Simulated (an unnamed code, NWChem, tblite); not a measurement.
## A ladder of methods for CH2BCl2F (SMILES FB(Cl)CCl)

CH2BCl2F has 7 atoms, charge 0, and is taken as a singlet. As SMILES, `FB(Cl)CCl`. Geometry: relaxed at PBE0-D4/def2-TZVP. This is one conformer, not always the lowest.

Quantity: the electronic atomisation energy, in eV. The values are calculated. Electronic energies at fixed atoms, without zero-point motion or spin-orbit coupling.

| level | kind | program | value (eV) | less CCSD(T)/6-31G* |
| --- | --- | --- | --- | --- |
| GFN1-xTB | semi-empirical | tblite | 29.83 | +4.01 |
| HF/6-31G* (spherical functions) | Hartree–Fock | NWChem | 20.89 | -4.93 |
| SVWN5/6-31G* (spherical functions) | LDA | NWChem | 32.53 | +6.71 |
| BLYP/6-31G* (spherical functions) | GGA | unnamed code | 27.58 | +1.76 |
| PBE0/6-31G* (spherical functions) | global hybrid | NWChem | 28.07 | +2.25 |
| r2SCAN0/6-31G* (spherical functions) | hybrid meta-GGA | unnamed code | 27.60 | +1.78 |
| CAM-B3LYP/6-31G* (spherical functions) | range-separated hybrid | unnamed code | 27.86 | +2.04 |
| PBE-QIDH/6-31G* (spherical functions) | double hybrid | unnamed code | 27.41 | +1.59 |
| RPA@PBE/6-31G* (spherical functions) | RPA | unnamed code | 24.10 | -1.72 |
| CCSD(T)/6-31G* (spherical functions) | coupled cluster or CI | unnamed code | 25.82 | 0.00 |

Differences are taken from CCSD(T)/6-31G* (spherical functions) for orientation; it has basis-set and higher-order errors of its own. Correlated wave functions underbind in double-zeta sets. The values span 20.89 to 32.53 eV.

Wall-clock times: unnamed code (36 runs), 0.04 to 20 s each on one thread of Arm Neoverse V2. Each time covers all that its run computed. The hosts were shared with other jobs. The unnamed code was a development build.
